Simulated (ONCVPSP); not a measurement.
Building the ONCV potential for cerium (Ce) (PBE, fully relativistic).

The input file (ONCVPSP 4.0.1):

```
# ATOM AND REFERENCE CONFIGURATION
# atsym  z   nc   nv     iexc    psfile
  Ce 58.00   10    4        4      upf
#
#   n    l    f
    1    0    2.00
    2    0    2.00
    2    1    6.00
    3    0    2.00
    3    1    6.00
    3    2   10.00
    4    0    2.00
    4    1    6.00
    4    2   10.00
    4    3    1.00
    5    0    2.00
    5    1    6.00
    5    2    2.00
    6    0    1.00
#
# PSEUDOPOTENTIAL AND OPTIMIZATION
# lmax
    2
#
#   l,   rc,      ep,       ncon, nbas, qcut
    0    2.45    0.00    4    8    5.70
    1    2.00    0.00    4    9    4.10
    2    4.00    0.00    5    9    4.70
#
# LOCAL POTENTIAL
# lloc, lpopt,  rc(5),   dvloc0
    4    5    1.65    4.00
#
# VANDERBILT-KLEINMAN-BYLANDER PROJECTORs
# l, nproj, debl
    0    3    1.40
    1    2    0.70
    2    2    2.70
#
# MODEL CORE CHARGE
# icmod, fcfact, rcfact
    0    0.00    0.00
#
# LOG DERIVATIVE ANALYSIS
# epsh1, epsh2, depsh
   -3.00    5.00    0.02
#
# OUTPUT GRID
# rlmax, drl
    6.00    0.01
#
# TEST CONFIGURATIONS
# ncnf
    4
# nvcnf
#   n    l    f
    4
    5    0    2.00
    5    1    6.00
    5    2    1.00
    6    0    2.00
#
    4
    5    0    2.00
    5    1    6.00
    5    2    1.00
    6    0    1.00
#
    4
    5    0    2.00
    5    1    6.00
    5    2    1.00
    6    0    0.00
#
    5
    5    0    2.00
    5    1    6.00
    5    2    1.00
    6    0    1.00
    6    1    1.00
#
```

Command:

```bash
oncvpspr.x < Ce.dat > Ce.out
```

Resulting log (shortened: citation, most of the input echo, consistency checks and plot data are left out):

```
ONCVPSP  (Optimized Norm-Conservinng Vanderbilt PSeudopotential)
relativistic version 4.0.1

#   n    l    f        energy (Ha)
    1    0    2.00    -1.4785885D+03
    2    0    2.00    -2.3659101D+02
    2    1    6.00    -2.0694764D+02    -2.2336015D+02
    3    0    2.00    -5.0899955D+01
    3    1    6.00    -4.2074717D+01    -4.5300047D+01
    3    2   10.00    -3.1597138D+01    -3.2289666D+01
    4    0    2.00    -1.0252432D+01
    4    1    6.00    -7.4801152D+00    -8.1728301D+00
    4    2   10.00    -3.9458319D+00    -4.0672181D+00
    4    3    1.00    -1.3392705D-01    -1.4601590D-01
    5    0    2.00    -1.4312895D+00
    5    1    6.00    -7.6899543D-01    -8.6830675D-01
    5    2    2.00    -7.5054481D-02    -8.1526749D-02
    6    0    1.00    -1.1745937D-01

Reference configufation results
  iterations    26
  all-electron total energy (Ha)   -8.86515042D+03

Begin loop to  construct optimized pseudo wave functions
and semi-local pseudopoentials for all angular momenta

   Wellstate for l =  0  n =  7 kap= -1
     eigenvalue =   1.2825
     asymptotic potential =   1.7825
     half-point radius =  4.1238

Calculating optimized projector #   1

 for l=   0

    Fraction of norm inside rc  0.952657
    Optimizing pswf for qcut=   5.70 a_B^-1,  ecut=  16.24 Ha
    Residual kinetic energy error=  9.59D-08 Ha

    Energy error per electron        Cutoff
         Ha          eV             Ha
         0.01000     0.27211        7.27
         0.00100     0.02721        9.98
         0.00010     0.00272       11.97
         0.00001     0.00027       13.46

Calculating optimized projector #   2

 for l=   0

    Fraction of norm inside rc  0.061865
    Optimizing pswf for qcut=   5.70 a_B^-1,  ecut=  16.24 Ha
    Residual kinetic energy error=  1.35D-07 Ha

    Energy error per electron        Cutoff
         Ha          eV             Ha
         0.01000     0.27211        5.11
         0.00100     0.02721        8.80
         0.00010     0.00272       11.38
         0.00001     0.00027       13.29

Calculating optimized projector #   3

 for l=   0

    Fraction of norm inside rc  0.217362
    Optimizing pswf for qcut=   5.70 a_B^-1,  ecut=  16.24 Ha
    Residual kinetic energy error=  2.56D-06 Ha

    Energy error per electron        Cutoff
         Ha          eV             Ha
         0.01000     0.27211        8.76
         0.00100     0.02721       11.79
         0.00010     0.00272       13.76
         0.00001     0.00027       15.76

WARNING wellstate: negative energy specified for n= 6 l=  1
WARNING scattering state with energy  0.25000000
WARNING will be used for the first projector

   Wellstate for l =  1  n =  6 kap= -2
     eigenvalue =   0.2500
     asymptotic potential =   0.7500
     half-point radius =  4.7442

Calculating optimized projector #   1

 for l=   1

    Fraction of norm inside rc  0.674801
    Optimizing pswf for qcut=   4.11 a_B^-1,  ecut=   8.44 Ha
    Residual kinetic energy error=  1.74D-03 Ha

    Energy error per electron        Cutoff
         Ha          eV             Ha
         0.01000     0.27211        3.83
         0.00100     0.02721       13.39
         0.00010     0.00272       62.10
         0.00001     0.00027       72.38

Calculating optimized projector #   2

 for l=   1

    Fraction of norm inside rc  0.111602
    Optimizing pswf for qcut=   4.11 a_B^-1,  ecut=   8.44 Ha
    Residual kinetic energy error=  1.03D-03 Ha

    Energy error per electron        Cutoff
         Ha          eV             Ha
         0.01000     0.27211        3.58
         0.00100     0.02721        8.45
         0.00010     0.00272       19.81
         0.00001     0.00027       49.95

   Wellstate for l =  1  n =  6 kap=  1
     eigenvalue =  -0.1683

Calculating optimized projector #   1

 for l=   1

    Fraction of norm inside rc  0.725919
    Optimizing pswf for qcut=   4.11 a_B^-1,  ecut=   8.44 Ha
    Residual kinetic energy error=  1.36D-03 Ha

    Energy error per electron        Cutoff
         Ha          eV             Ha
         0.01000     0.27211        4.03
         0.00100     0.02721        9.87
         0.00010     0.00272       61.54
         0.00001     0.00027       71.91

Calculating optimized projector #   2

 for l=   1

    Fraction of norm inside rc  0.104485
    Optimizing pswf for qcut=   4.11 a_B^-1,  ecut=   8.44 Ha
    Residual kinetic energy error=  8.21D-04 Ha

    Energy error per electron        Cutoff
         Ha          eV             Ha
         0.01000     0.27211        3.81
         0.00100     0.02721        7.66
         0.00010     0.00272       19.05
         0.00001     0.00027       47.07

   Wellstate for l =  2  n =  9 kap= -3
     eigenvalue =   2.6249
     asymptotic potential =   3.1249
     half-point radius =  6.4114

Calculating optimized projector #   1

 for l=   2

    Fraction of norm inside rc  0.757368
    Optimizing pswf for qcut=   4.70 a_B^-1,  ecut=  11.04 Ha
    Residual kinetic energy error=  5.15D-10 Ha

    Energy error per electron        Cutoff
         Ha          eV             Ha
         0.01000     0.27211        3.93
         0.00100     0.02721        5.48
         0.00010     0.00272        6.79
         0.00001     0.00027        8.00

Calculating optimized projector #   2

 for l=   2

    Fraction of norm inside rc  0.253952
    Optimizing pswf for qcut=   4.70 a_B^-1,  ecut=  11.04 Ha
    Residual kinetic energy error=  3.76D-06 Ha

    Energy error per electron        Cutoff
         Ha          eV             Ha
         0.01000     0.27211        6.31
         0.00100     0.02721        8.06
         0.00010     0.00272        8.94
         0.00001     0.00027        9.86

   Wellstate for l =  2  n =  9 kap=  2
     eigenvalue =   2.6185

Calculating optimized projector #   1

 for l=   2

    Fraction of norm inside rc  0.777641
    Optimizing pswf for qcut=   4.70 a_B^-1,  ecut=  11.04 Ha
    Residual kinetic energy error=  6.87D-10 Ha

    Energy error per electron        Cutoff
         Ha          eV             Ha
         0.01000     0.27211        4.06
         0.00100     0.02721        5.61
         0.00010     0.00272        6.90
         0.00001     0.00027        8.08

Calculating optimized projector #   2

 for l=   2

    Fraction of norm inside rc  0.256476
    Optimizing pswf for qcut=   4.70 a_B^-1,  ecut=  11.04 Ha
    Residual kinetic energy error=  3.58D-06 Ha

    Energy error per electron        Cutoff
         Ha          eV             Ha
         0.01000     0.27211        6.40
         0.00100     0.02721        8.10
         0.00010     0.00272        8.94
         0.00001     0.00027        9.82

Construct Vanderbilt / Kleinmman-Bylander projectors

B matrix Hermiticity error, ll=  0  kap= -1
   1   2    8.4298D-05
   1   3   -2.8629D-04
   2   3    5.4056D-05

  Orthonormal projector coefficients  1.6999E+01  1.6002E+00  4.3482E-01

B matrix Hermiticity error, ll=  1  kap= -2
   1   2    8.9083D-05

  Orthonormal projector coefficients  3.5365E+00  1.1615E+00

B matrix Hermiticity error, ll=  1  kap=  1
   1   2    9.9456D-05

  Orthonormal projector coefficients  3.9682E+00  1.0915E+00

B matrix Hermiticity error, ll=  2  kap= -3
   1   2   -9.4989D-05

  Orthonormal projector coefficients  2.7064E+00  6.0195E-01

B matrix Hermiticity error, ll=  2  kap=  2
   1   2   -9.8711D-05

  Orthonormal projector coefficients  8.8735E+00  6.2229E-01

 Orthonormal scalar projector coefficients, l =  1
  3.6553E+00  1.1498E+00  8.6182E-03  4.8279E-03

 Orthonormal spin-orbit projector coefficients, l =  1
 -5.5278E-01  2.9077E-01  7.7242E-02 -5.6342E-02

 Orthonormal scalar projector coefficients, l =  2
  5.1486E+00  6.3048E-01  4.1688E-03  7.9912E-05

 Orthonormal spin-orbit projector coefficients, l =  2
 -2.4976E+00  1.9051E-02  5.3884E-03 -1.8746E-03

Pseudoatom total energy  -32.469921

Diagnostic tests using Vanderbilt-Kleinman-Bylander pseudopotentials
  relativistic with J = L +/- 1/2 projectors

   l  kap   rcore       rmatch      e in        delta e    norm test   slope test

   0  -1   2.4620764   2.5368304  -1.4312895   0.0000011   1.0001063   1.0001012
   0  -1   2.4620764   2.5368304  -0.1174594   0.0000010   1.0000209   1.0000167
   0  -1   2.4620764   2.5368304   1.2825406   0.0000150   1.0001676   1.0001676

   1  -2   2.0089549   2.0699511  -0.7689954  -0.0000056   1.0000765   1.0000943
   1   1   2.0089549   2.0699511  -0.8683068  -0.0000012   1.0000837   1.0000866
   1  -2   2.0089549   2.0699511   0.2500000   0.0000003   1.0002141   1.0002141
   1   1   2.0089549   2.0699511   0.2233696   0.0000017   1.0002341   1.0002341

   2  -3   4.0210173   4.1431041  -0.0750545   0.0000001   1.0000433   1.0000493
   2   2   4.0210173   4.1431041  -0.0815267   0.0000005   1.0000947   1.0000971
   2  -3   4.0210173   4.1431041   2.6249455   0.0000254   1.0001546   1.0001546
   2   2   4.0210173   4.1431041   2.6185658   0.0000255   1.0002313   1.0002313

Diagnostic tests using Vanderbilt-Kleinman-Bylander pseudopotentials
  relativistic with scalar and spin-orbit non-local projectors

   l  kap   rcore       rmatch      e in        delta e    norm test   slope test

   0  -1   2.4620764   2.5368304  -1.4312895   0.0000011   1.0001063   1.0001012
   0  -1   2.4620764   2.5368304  -0.1174594   0.0000010   1.0000209   1.0000167
   0  -1   2.4620764   2.5368304   1.2825406   0.0000150   1.0001676   1.0001676

   1  -2   2.0089549   2.0699511  -0.7689954  -0.0000056   1.0000765   1.0000943
   1   1   2.0089549   2.0699511  -0.8683068  -0.0000012   1.0000837   1.0000866
   1  -2   2.0089549   2.0699511   0.2500000   0.0000003   1.0002141   1.0002141
   1   1   2.0089549   2.0699511   0.2233696   0.0000017   1.0002341   1.0002341

   2  -3   4.0210173   4.1431041  -0.0750545  -0.0009393   1.0030981   0.9940133
   2   2   4.0210173   4.1431041  -0.0815267  -0.0010227   1.0034859   0.9945915
   2  -3   4.0210173   4.1431041   2.6249455  -0.0004097   1.0006551   1.0006551
   2   2   4.0210173   4.1431041   2.6185658  -0.0005880   1.0007086   1.0007086

Ghost test for J = L + 1/2

 Testing for bound ghosts
   n   l    E NL Schr. Eq   E Basis Diag.   E Cutoff

   1   0       -1.431288       -1.431287     57.91
   2   0       -0.117458       -0.094556     57.91

   2   1       -0.769001       -0.768866     97.96

   3   2       -0.075054       -0.074867     27.43

 Testing for highly-localized positive-energy ghosts
       l    <radius>/rc     E Basis Diag.   E Cutoff

Ghost test for J = L - 1/2

 Testing for bound ghosts
   n   l    E NL Schr. Eq   E Basis Diag.   E Cutoff

   1   0       -1.431288       -1.431287     57.91
   2   0       -0.117458       -0.094556     57.91

   2   1       -0.868308       -0.868240     97.96

   3   2       -0.081526       -0.081378     27.43

 Testing for highly-localized positive-energy ghosts
       l    <radius>/rc     E Basis Diag.   E Cutoff

Test configuration 0

   n   l kap    f        eae           eps        diff
   1   0  -1  2.0000-1478.58847886
   2   0  -1  2.0000 -236.59101465
   2   1  -2  4.0000 -206.94764287
   2   1   1  2.0000 -223.36014578
   3   0  -1  2.0000  -50.89995479
   3   1  -2  4.0000  -42.07471693
   3   1   1  2.0000  -45.30004699
   3   2  -3  6.0000  -31.59713829
   3   2   2  4.0000  -32.28966551
   4   0  -1  2.0000  -10.25243157
   4   1  -2  4.0000   -7.48011521
   4   1   1  2.0000   -8.17283013
   4   2  -3  6.0000   -3.94583186
   4   2   2  4.0000   -4.06721806
   4   3  -4  0.5714   -0.13392705
   4   3   3  0.4286   -0.14601590
   5   0  -1  2.0000   -1.43128948   -1.43128835    1.14E-06
   5   1  -2  4.0000   -0.76899543   -0.76900104   -5.61E-06
   5   1   1  2.0000   -0.86830675   -0.86830791   -1.16E-06
   5   2  -3  1.2000   -0.07505448   -0.07505442    5.90E-08
   5   2   2  0.8000   -0.08152675   -0.08152624    5.07E-07
   6   0  -1  1.0000   -0.11745937   -0.11745841    9.60E-07

    Total energies and differences
      AE_ref= -8.86515042E+03  AE_tst= -8.86515042E+03  dif=  0.00E+00
      PS_ref= -3.24699213E+01  PS_tst= -3.24699213E+01  dif= -2.13E-14
      PSP excitation error=  2.13E-14

Test configuration 1

   n   l kap    f        eae           eps        diff
   1   0  -1  2.0000-1478.64600023
   2   0  -1  2.0000 -236.65167498
   2   1  -2  4.0000 -207.00819758
   2   1   1  2.0000 -223.42058714
   3   0  -1  2.0000  -50.95968330
   3   1  -2  4.0000  -42.13443950
   3   1   1  2.0000  -45.35979869
   3   2  -3  6.0000  -31.65714371
   3   2   2  4.0000  -32.34969003
   4   0  -1  2.0000  -10.31187825
   4   1  -2  4.0000   -7.53968931
   4   1   1  2.0000   -8.23234803
   4   2  -3  6.0000   -4.00575959
   4   2   2  4.0000   -4.12711415
   4   3  -4  0.5714   -0.19238257
   4   3   3  0.4286   -0.20457595
   5   0  -1  2.0000   -1.48976404   -1.48950149    2.63E-04
   5   1  -2  4.0000   -0.82255991   -0.82280836   -2.48E-04
   5   1   1  2.0000   -0.92342679   -0.92353833   -1.12E-04
   5   2  -3  0.6000   -0.10941039   -0.10962504   -2.15E-04
   5   2   2  0.4000   -0.11682732   -0.11701302   -1.86E-04
   6   0  -1  2.0000   -0.13761068   -0.13769513   -8.44E-05

    Total energies and differences
      AE_ref= -8.86515042E+03  AE_tst= -8.86518331E+03  dif= -3.29E-02
      PS_ref= -3.24699213E+01  PS_tst= -3.25027582E+01  dif= -3.28E-02
      PSP excitation error= -5.64E-05

Test configuration 2

   n   l kap    f        eae           eps        diff
   1   0  -1  2.0000-1478.86499119
   2   0  -1  2.0000 -236.86966700
   2   1  -2  4.0000 -207.22622922
   2   1   1  2.0000 -223.63866066
   3   0  -1  2.0000  -51.17749701
   3   1  -2  4.0000  -42.35225348
   3   1   1  2.0000  -45.57762534
   3   2  -3  6.0000  -31.87494193
   3   2   2  4.0000  -32.56749083
   4   0  -1  2.0000  -10.52954980
   4   1  -2  4.0000   -7.75732211
   4   1   1  2.0000   -8.44999894
   4   2  -3  6.0000   -4.22328267
   4   2   2  4.0000   -4.34464796
   4   3  -4  0.5714   -0.40919996
   4   3   3  0.4286   -0.42143726
   5   0  -1  2.0000   -1.70663417   -1.70734325   -7.09E-04
   5   1  -2  4.0000   -1.03879359   -1.03966347   -8.70E-04
   5   1   1  2.0000   -1.13992360   -1.14075339   -8.30E-04
   5   2  -3  0.6000   -0.31115134   -0.31151861   -3.67E-04
   5   2   2  0.4000   -0.31960834   -0.31995398   -3.46E-04
   6   0  -1  1.0000   -0.31193184   -0.31205661   -1.25E-04

    Total energies and differences
      AE_ref= -8.86515042E+03  AE_tst= -8.86496022E+03  dif=  1.90E-01
      PS_ref= -3.24699213E+01  PS_tst= -3.22795637E+01  dif=  1.90E-01
      PSP excitation error= -1.63E-04

Test configuration 3

   n   l kap    f        eae           eps        diff
   1   0  -1  2.0000-1479.12244531
   2   0  -1  2.0000 -237.12570909
   2   1  -2  4.0000 -207.48232521
   2   1   1  2.0000 -223.89481704
   3   0  -1  2.0000  -51.43308907
   3   1  -2  4.0000  -42.60784345
   3   1   1  2.0000  -45.83324461
   3   2  -3  6.0000  -32.13054416
   3   2   2  4.0000  -32.82310074
   4   0  -1  2.0000  -10.78470483
   4   1  -2  4.0000   -8.01239423
   4   1   1  2.0000   -8.70511273
   4   2  -3  6.0000   -4.47815943
   4   2   2  4.0000   -4.59954593
   4   3  -4  0.5714   -0.66238564
   4   3   3  0.4286   -0.67470679
   5   0  -1  2.0000   -1.95928500   -1.96148143   -2.20E-03
   5   1  -2  4.0000   -1.28902383   -1.29084206   -1.82E-03
   5   1   1  2.0000   -1.39100069   -1.39292953   -1.93E-03
   5   2  -3  0.6000   -0.54172836   -0.54223825   -5.10E-04
   5   2   2  0.4000   -0.55132049   -0.55180967   -4.89E-04
   6   0  -1  0.0000   -0.50554209   -0.50554209    0.00E+00

    Total energies and differences
      AE_ref= -8.86515042E+03  AE_tst= -8.86455306E+03  dif=  5.97E-01
      PS_ref= -3.24699213E+01  PS_tst= -3.18722661E+01  dif=  5.98E-01
      PSP excitation error= -3.05E-04

Test configuration 4

   n   l kap    f        eae           eps        diff
   1   0  -1  2.0000-1478.68796202
   2   0  -1  2.0000 -236.69326869
   2   1  -2  4.0000 -207.04977191
   2   1   1  2.0000 -223.46216811
   3   0  -1  2.0000  -51.00130929
   3   1  -2  4.0000  -42.17606165
   3   1   1  2.0000  -45.40142334
   3   2  -3  6.0000  -31.69875973
   3   2   2  4.0000  -32.39130563
   4   0  -1  2.0000  -10.35352162
   4   1  -2  4.0000   -7.58130892
   4   1   1  2.0000   -8.27397654
   4   2  -3  6.0000   -4.04732463
   4   2   2  4.0000   -4.16868367
   4   3  -4  0.5714   -0.23356950
   4   3   3  0.4286   -0.24579058
   5   0  -1  2.0000   -1.53129480   -1.53152617   -2.31E-04
   5   1  -2  4.0000   -0.86339635   -0.86392836   -5.32E-04
   5   1   1  2.0000   -0.96452890   -0.96499000   -4.61E-04
   5   2  -3  0.6000   -0.14197365   -0.14217550   -2.02E-04
   5   2   2  0.4000   -0.14986353   -0.15003902   -1.75E-04
   6   0  -1  1.0000   -0.16037465   -0.16045566   -8.10E-05
   6   1  -2  0.6667   -0.06634238   -0.06642126   -7.89E-05
   6   1   1  0.3333   -0.07353285   -0.07361113   -7.83E-05

    Total energies and differences
      AE_ref= -8.86515042E+03  AE_tst= -8.86509357E+03  dif=  5.68E-02
      PS_ref= -3.24699213E+01  PS_tst= -3.24130134E+01  dif=  5.69E-02
      PSP excitation error= -6.40E-05
```

The run took about 9.2 s on one core of a shared server CPU.
